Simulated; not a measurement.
## Nudged elastic band run: CH2BF2N

Input:

```yaml
crystal:
  periodic: [false, false, false]
  atoms:
    - { symbol: C, position_ang: [-0.749595, 0.249834, 0.951663] }
    - { symbol: "N", position_ang: [0.345684, 0.231215, 0.367926] }
    - { symbol: B, position_ang: [0.811303, -0.223447, -0.88488] }
    - { symbol: F, position_ang: [1.292821, -1.436699, -1.031341] }
    - { symbol: F, position_ang: [0.867231, 0.580489, -1.922022] }
    - { symbol: H, position_ang: [-1.670736, -0.138488, 0.52795] }
    - { symbol: H, position_ang: [-0.835408, 0.669098, 1.945104] }
basis:
  gaussian: { orbitals: "6-31G*" }
hamiltonian:
  xc: hf
neb:
  order_check: false
  images: 7
  f_tol: 0.05
  max_iterations: 60
  optimiser: lbfgs
  climbing: immediate
  final_atoms:
    - { symbol: C, position_ang: [-1.12969073, -0.17570082, 1.12609719] }
    - { symbol: "N", position_ang: [-0.15439625, 0.44286949, 0.4482122] }
    - { symbol: B, position_ang: [0.60564829, -0.04002063, -0.67237947] }
    - { symbol: F, position_ang: [0.39478382, -1.22649871, -1.17336445] }
    - { symbol: F, position_ang: [1.52672689, 0.72343927, -1.20123217] }
    - { symbol: H, position_ang: [-1.25175299, -1.15594558, 0.65670019] }
    - { symbol: H, position_ang: [0.06998096, 1.36385898, 0.77036652] }
  initial_path:
    images:
      - { positions_ang: [[-0.749595, 0.249834, 0.951663], [0.345684, 0.231215, 0.367926], [0.811303, -0.223447, -0.88488], [1.292821, -1.436699, -1.031341], [0.867231, 0.580489, -1.922022], [-1.670736, -0.138488, 0.52795], [-0.835408, 0.669098, 1.945104]] }
      - { positions_ang: [[-0.77485683, 0.17153396, 0.9803773], [0.25278862, 0.32109663, 0.36185816], [0.76912671, -0.18099493, -0.87511814], [1.08160157, -1.42855482, -1.07499905], [1.06415538, 0.60770943, -1.84208775], [-1.5507944, -0.36158707, 0.60745689], [-0.78072104, 0.80279881, 1.7969126]] }
      - { positions_ang: [[-0.80011867, 0.09323392, 1.00909159], [0.15989323, 0.41097825, 0.35579033], [0.72695042, -0.13854286, -0.86535629], [0.87038213, -1.42041065, -1.11865711], [1.26107975, 0.63492986, -1.7621535], [-1.4308528, -0.58468615, 0.68696378], [-0.72603408, 0.93649963, 1.6487212]] }
      - { positions_ang: [[-0.8253805, 0.01493387, 1.03780589], [0.06699785, 0.50085988, 0.34972249], [0.68477413, -0.09609079, -0.85559443], [0.6591627, -1.41226647, -1.16231516], [1.45800413, 0.66215029, -1.68221926], [-1.31091119, -0.80778522, 0.76647066], [-0.67134712, 1.07020044, 1.5005298]] }
      - { positions_ang: [[-0.85064233, -0.06336617, 1.06652019], [-0.02589753, 0.5907415, 0.34365465], [0.64259785, -0.05363873, -0.84583257], [0.44794327, -1.40412229, -1.20597321], [1.6549285, 0.68937072, -1.60228501], [-1.19096959, -1.03088429, 0.84597755], [-0.61666016, 1.20390125, 1.3523384]] }
      - { positions_ang: [[-0.92040443, -0.09144983, 1.08141444], [-0.05802221, 0.5537735, 0.36979404], [0.63336046, -0.0502342, -0.8024693], [0.43465341, -1.35971639, -1.19782102], [1.6228781, 0.69788786, -1.5020218], [-1.20616544, -1.06214961, 0.79865821], [-0.44499988, 1.24389069, 1.20684543]] }
      - { positions_ang: [[-0.99016653, -0.11953349, 1.09630869], [-0.09014689, 0.5168055, 0.39593343], [0.62412307, -0.04682968, -0.75910602], [0.42136355, -1.3153105, -1.18966883], [1.5908277, 0.70640499, -1.40175859], [-1.22136129, -1.09341493, 0.75133887], [-0.2733396, 1.28388012, 1.06135246]] }
      - { positions_ang: [[-1.05992863, -0.14761716, 1.11120294], [-0.12227157, 0.47983749, 0.42207281], [0.61488568, -0.04342516, -0.71574275], [0.40807369, -1.2709046, -1.18151664], [1.55877729, 0.71492213, -1.30149538], [-1.23655714, -1.12468026, 0.70401953], [-0.10167932, 1.32386955, 0.91585949]] }
      - { positions_ang: [[-1.12969073, -0.17570082, 1.12609719], [-0.15439625, 0.44286949, 0.4482122], [0.60564829, -0.04002063, -0.67237947], [0.39478382, -1.22649871, -1.17336445], [1.52672689, 0.72343927, -1.20123217], [-1.25175299, -1.15594558, 0.65670019], [0.06998096, 1.36385898, 0.77036652]] }
```

Run as:

```bash
$ dft run input.yaml --threads 1 --pin off --max-ram 2048MiB --backend cpu --events-out ev --progress --plain --runs-dir out
```

Output, in part (warnings, iteration lines, the closing report on the highest movable image, with atoms numbered from 0):

```
NEB end point (image 0): max|allowed force component| = 1.227e-2 eV/Å (the criterion of neb.relax_end_points is 1.000e-2)
NEB end point (image 8): max|allowed force component| = 1.699e-2 eV/Å (the criterion of neb.relax_end_points is 1.000e-2)
NEB iter   1: max|band force component| = 6.992e0 eV/Å  barrier→ = 5.3427 eV  barrier← = 3.9072 eV  CI = image 4  Δτ_max = 0.1239 Å  (325 SCF iters)
NEB iter   2: max|band force component| = 6.655e0 eV/Å  barrier→ = 4.3627 eV  barrier← = 2.9272 eV  CI = image 5  Δτ_max = 0.1110 Å  (257 SCF iters)
NEB iter   3: max|band force component| = 1.242e1 eV/Å  barrier→ = 4.4501 eV  barrier← = 3.0146 eV  CI = image 5  Δτ_max = 0.0585 Å  (254 SCF iters)
NEB iter   4: max|band force component| = 1.814e0 eV/Å  barrier→ = 4.4269 eV  barrier← = 2.9914 eV  CI = image 5  Δτ_max = 0.0133 Å  (240 SCF iters)
NEB iter   5: max|band force component| = 1.634e0 eV/Å  barrier→ = 4.4434 eV  barrier← = 3.0079 eV  CI = image 5  Δτ_max = 0.1078 Å  (244 SCF iters)
NEB iter   6: max|band force component| = 2.274e0 eV/Å  barrier→ = 4.3968 eV  barrier← = 2.9613 eV  CI = image 5  Δτ_max = 0.0433 Å  (256 SCF iters)
NEB iter   7: max|band force component| = 4.223e0 eV/Å  barrier→ = 4.4254 eV  barrier← = 2.9899 eV  CI = image 5  Δτ_max = 0.0798 Å  (248 SCF iters)
NEB iter   8: max|band force component| = 6.234e0 eV/Å  barrier→ = 4.4286 eV  barrier← = 2.9931 eV  CI = image 5  Δτ_max = 0.0448 Å  (240 SCF iters)
NEB iter   9: max|band force component| = 1.433e0 eV/Å  barrier→ = 4.4208 eV  barrier← = 2.9853 eV  CI = image 5  Δτ_max = 0.0109 Å  (236 SCF iters)
NEB iter  10: max|band force component| = 7.361e-1 eV/Å  barrier→ = 4.4209 eV  barrier← = 2.9854 eV  CI = image 5  Δτ_max = 0.0121 Å  (212 SCF iters)
NEB iter  11: max|band force component| = 8.920e-1 eV/Å  barrier→ = 4.4205 eV  barrier← = 2.9850 eV  CI = image 5  Δτ_max = 0.0181 Å  (220 SCF iters)
NEB iter  12: max|band force component| = 1.622e0 eV/Å  barrier→ = 4.4198 eV  barrier← = 2.9843 eV  CI = image 5  Δτ_max = 0.0282 Å  (221 SCF iters)
NEB iter  13: max|band force component| = 2.877e0 eV/Å  barrier→ = 4.4192 eV  barrier← = 2.9837 eV  CI = image 5  Δτ_max = 0.0152 Å  (222 SCF iters)
NEB iter  14: max|band force component| = 6.040e-1 eV/Å  barrier→ = 4.4193 eV  barrier← = 2.9838 eV  CI = image 5  Δτ_max = 0.0054 Å  (197 SCF iters)
NEB iter  15: max|band force component| = 5.825e-1 eV/Å  barrier→ = 4.4191 eV  barrier← = 2.9836 eV  CI = image 5  Δτ_max = 0.0811 Å  (198 SCF iters)
NEB iter  16: max|band force component| = 1.313e0 eV/Å  barrier→ = 4.4177 eV  barrier← = 2.9822 eV  CI = image 5  Δτ_max = 0.0249 Å  (259 SCF iters)
NEB iter  17: max|band force component| = 2.367e0 eV/Å  barrier→ = 4.4176 eV  barrier← = 2.9821 eV  CI = image 5  Δτ_max = 0.0145 Å  (209 SCF iters)
NEB iter  18: max|band force component| = 3.513e-1 eV/Å  barrier→ = 4.4176 eV  barrier← = 2.9821 eV  CI = image 5  Δτ_max = 0.0030 Å  (192 SCF iters)
NEB iter  19: max|band force component| = 3.450e-1 eV/Å  barrier→ = 4.4176 eV  barrier← = 2.9821 eV  CI = image 5  Δτ_max = 0.1192 Å  (181 SCF iters)
NEB iter  20: max|band force component| = 8.210e-1 eV/Å  barrier→ = 4.4175 eV  barrier← = 2.9820 eV  CI = image 5  Δτ_max = 0.0144 Å  (253 SCF iters)
NEB iter  21: max|band force component| = 1.065e0 eV/Å  barrier→ = 4.4171 eV  barrier← = 2.9816 eV  CI = image 5  Δτ_max = 0.0074 Å  (231 SCF iters)
NEB iter  22: max|band force component| = 1.552e-1 eV/Å  barrier→ = 4.4172 eV  barrier← = 2.9817 eV  CI = image 5  Δτ_max = 0.0012 Å  (214 SCF iters)
NEB iter  23: max|band force component| = 1.482e-1 eV/Å  barrier→ = 4.4171 eV  barrier← = 2.9816 eV  CI = image 5  Δτ_max = 0.0091 Å  (191 SCF iters)
NEB iter  24: max|band force component| = 2.384e-1 eV/Å  barrier→ = 4.4169 eV  barrier← = 2.9814 eV  CI = image 5  Δτ_max = 0.0050 Å  (216 SCF iters)
NEB iter  25: max|band force component| = 3.767e-1 eV/Å  barrier→ = 4.4168 eV  barrier← = 2.9813 eV  CI = image 5  Δτ_max = 0.0075 Å  (203 SCF iters)
NEB iter  26: max|band force component| = 6.373e-1 eV/Å  barrier→ = 4.4167 eV  barrier← = 2.9812 eV  CI = image 5  Δτ_max = 0.0039 Å  (215 SCF iters)
NEB iter  27: max|band force component| = 1.314e-1 eV/Å  barrier→ = 4.4167 eV  barrier← = 2.9812 eV  CI = image 5  Δτ_max = 0.0011 Å  (184 SCF iters)
NEB iter  28: max|band force component| = 1.302e-1 eV/Å  barrier→ = 4.4167 eV  barrier← = 2.9812 eV  CI = image 5  Δτ_max = 0.0223 Å  (176 SCF iters)
NEB iter  29: max|band force component| = 4.273e-1 eV/Å  barrier→ = 4.4168 eV  barrier← = 2.9813 eV  CI = image 5  Δτ_max = 0.0079 Å  (224 SCF iters)
NEB iter  30: max|band force component| = 7.177e-1 eV/Å  barrier→ = 4.4166 eV  barrier← = 2.9811 eV  CI = image 5  Δτ_max = 0.0043 Å  (219 SCF iters)
NEB iter  31: max|band force component| = 1.362e-1 eV/Å  barrier→ = 4.4166 eV  barrier← = 2.9811 eV  CI = image 5  Δτ_max = 0.0009 Å  (187 SCF iters)
NEB iter  32: max|band force component| = 1.251e-1 eV/Å  barrier→ = 4.4166 eV  barrier← = 2.9811 eV  CI = image 5  Δτ_max = 0.0154 Å  (179 SCF iters)
NEB iter  33: max|band force component| = 2.783e-1 eV/Å  barrier→ = 4.4169 eV  barrier← = 2.9814 eV  CI = image 5  Δτ_max = 0.0050 Å  (220 SCF iters)
NEB iter  34: max|band force component| = 4.145e-1 eV/Å  barrier→ = 4.4166 eV  barrier← = 2.9811 eV  CI = image 5  Δτ_max = 0.0077 Å  (205 SCF iters)
NEB iter  35: max|band force component| = 6.701e-1 eV/Å  barrier→ = 4.4165 eV  barrier← = 2.9810 eV  CI = image 5  Δτ_max = 0.0043 Å  (216 SCF iters)
NEB iter  36: max|band force component| = 1.124e-1 eV/Å  barrier→ = 4.4165 eV  barrier← = 2.9810 eV  CI = image 5  Δτ_max = 0.0008 Å  (192 SCF iters)
NEB iter  37: max|band force component| = 1.113e-1 eV/Å  barrier→ = 4.4165 eV  barrier← = 2.9810 eV  CI = image 5  Δτ_max = 0.0190 Å  (177 SCF iters)
NEB iter  38: max|band force component| = 2.488e-1 eV/Å  barrier→ = 4.4168 eV  barrier← = 2.9813 eV  CI = image 5  Δτ_max = 0.0046 Å  (220 SCF iters)
NEB iter  39: max|band force component| = 4.844e-1 eV/Å  barrier→ = 4.4165 eV  barrier← = 2.9810 eV  CI = image 5  Δτ_max = 0.0081 Å  (209 SCF iters)
NEB iter  40: max|band force component| = 8.208e-1 eV/Å  barrier→ = 4.4164 eV  barrier← = 2.9809 eV  CI = image 5  Δτ_max = 0.0050 Å  (207 SCF iters)
NEB iter  41: max|band force component| = 8.402e-2 eV/Å  barrier→ = 4.4164 eV  barrier← = 2.9809 eV  CI = image 5  Δτ_max = 0.0006 Å  (192 SCF iters)
NEB iter  42: max|band force component| = 8.354e-2 eV/Å  barrier→ = 4.4164 eV  barrier← = 2.9809 eV  CI = image 5  Δτ_max = 0.0177 Å  (164 SCF iters)
NEB iter  43: max|band force component| = 2.131e-1 eV/Å  barrier→ = 4.4167 eV  barrier← = 2.9812 eV  CI = image 5  Δτ_max = 0.0037 Å  (220 SCF iters)
NEB iter  44: max|band force component| = 4.093e-1 eV/Å  barrier→ = 4.4164 eV  barrier← = 2.9809 eV  CI = image 5  Δτ_max = 0.0070 Å  (203 SCF iters)
NEB iter  45: max|band force component| = 6.695e-1 eV/Å  barrier→ = 4.4164 eV  barrier← = 2.9809 eV  CI = image 5  Δτ_max = 0.0040 Å  (203 SCF iters)
NEB iter  46: max|band force component| = 5.815e-2 eV/Å  barrier→ = 4.4164 eV  barrier← = 2.9809 eV  CI = image 5  Δτ_max = 0.0004 Å  (183 SCF iters)
NEB iter  47: max|band force component| = 5.659e-2 eV/Å  barrier→ = 4.4164 eV  barrier← = 2.9809 eV  CI = image 5  Δτ_max = 0.0048 Å  (165 SCF iters)
NEB iter  48: max|band force component| = 1.138e-1 eV/Å  barrier→ = 4.4164 eV  barrier← = 2.9809 eV  CI = image 5  Δτ_max = 0.0021 Å  (199 SCF iters)
NEB iter  49: max|band force component| = 2.192e-1 eV/Å  barrier→ = 4.4163 eV  barrier← = 2.9808 eV  CI = image 5  Δτ_max = 0.0037 Å  (189 SCF iters)
NEB iter  50: max|band force component| = 3.651e-1 eV/Å  barrier→ = 4.4163 eV  barrier← = 2.9809 eV  CI = image 5  Δτ_max = 0.0020 Å  (180 SCF iters)
NEB iter  51: max|band force component| = 4.937e-2 eV/Å  barrier→ = 4.4163 eV  barrier← = 2.9809 eV  CI = image 5  Δτ_max = 0.0000 Å  (426 SCF iters)
Total energy: -8626.40967857 eV, -317.0147084970 hartree
Atom 0 at    -0.916594    -0.032130     1.064920 Å, force    -0.007088    -0.001050     0.007511 eV/Å
Atom 1 at     0.000393     0.532037     0.310649 Å, force    -0.004198    -0.005667     0.003986 eV/Å
Atom 2 at     0.691143    -0.037081    -0.815761 Å, force     0.001458     0.000265    -0.002888 eV/Å
Atom 3 at     0.437331    -1.269651    -1.188130 Å, force     0.002501    -0.002715    -0.003123 eV/Å
Atom 4 at     1.575652     0.645758    -1.487976 Å, force     0.003144     0.006469    -0.000907 eV/Å
Atom 5 at    -1.226809    -1.057545     0.858083 Å, force    -0.004085    -0.002514     0.002458 eV/Å
Atom 6 at    -0.499816     1.150613     1.212615 Å, force     0.008268     0.005211    -0.007038 eV/Å
Dipole moment:    -0.120497    -0.039236     0.111500 e Å
```

It converged. Neighbouring images differ by up to 3.1 eV, so the band resolves the path poorly. Another band between the same ends (7 images) ends at a top of the same energy, where a vibrational analysis finds 2 clearly imaginary modes. The orbitals stay closed-shell, which can raise the energy where a bond breaks towards radicals; this wasn't checked here.

Final band (atoms are numbered from 1 in the order of the input):

| image | path coordinate (Å) | energy (kcal/mol) | C1–H7 (Å) | N2–H7 (Å) |
| --- | --- | --- | --- | --- |
| 0 | 0.00 | 0.0 | 1.08 | 2.02 |
| 1 | 0.57 | 0.9 | 1.08 | 2.02 |
| 2 | 1.14 | 1.6 | 1.08 | 2.02 |
| 3 | 1.71 | 1.9 | 1.08 | 2.01 |
| 4 | 2.28 | 31.2 | 1.07 | 1.67 |
| 5 | 2.83 | 101.8 | 1.26 | 1.20 |
| 6 | 3.15 | 71.7 | 1.53 | 1.03 |
| 7 | 3.46 | 41.7 | 1.80 | 1.00 |
| 8 | 3.78 | 33.1 | 1.98 | 1.00 |

The run took 2.8 min on 1 thread of AMD EPYC 9R45 (Zen 5), with other jobs on the host, peak memory 0.15 GiB.
